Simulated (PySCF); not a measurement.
A GIAO shielding run with PySCF 2.14.0 with density-fitted response routines (density fitting, non-relativistic, gas phase) on SMILES CO[SiH2]CC(=C=O)S[SiH3], C$_{4}$H$_{10}$O$_{2}$SSi$_{2}$:

```
$ OMP_NUM_THREADS=1 python probes_run.py task.json out

{"job": {"kind": "nmr", "xc": "PBE0", "basis": "pcSseg-1"}, "charge": 0, "multiplicity": 1}
C     -1.916907    -1.246842    -1.090008
O     -1.093884    -0.428089    -0.311657
Si    -1.411917     1.076924     0.210729
C      0.166105     1.516230     1.175300
C      1.407521     1.238561     0.390522
C      1.819026     1.754074    -0.723986
O      2.269245     2.167680    -1.720302
S      2.598835     0.019363     0.962275
Si     1.697106    -1.802038     0.238828
H     -2.116005    -0.785648    -2.059722
H     -1.403057    -2.196891    -1.239695
H     -2.869939    -1.426210    -0.587723
H     -2.590906     1.100427     1.081771
H     -1.620536     1.987720    -0.919007
H      0.228024     0.950145     2.103358
H      0.130047     2.570650     1.452271
H      2.771203    -2.762648     0.445989
H      1.389234    -1.604530    -1.168525
H      0.537001    -2.119627     1.057920
```

Hardware: 1 thread of an Arm Neoverse N1, shared host. The job also computes population analyses, field gradients.

**Question.** How large is the calculation?

**Answer.** 94 electrons, 224 basis functions and 1233 auxiliary functions.

**Question.** How long does it take, and how much memory does it need?

**Answer.** 100 s of wall time, with 14 SCF cycles and 5 response iterations; peak memory 1.1 GiB. Times on a shared host scatter by some tens of per cent.
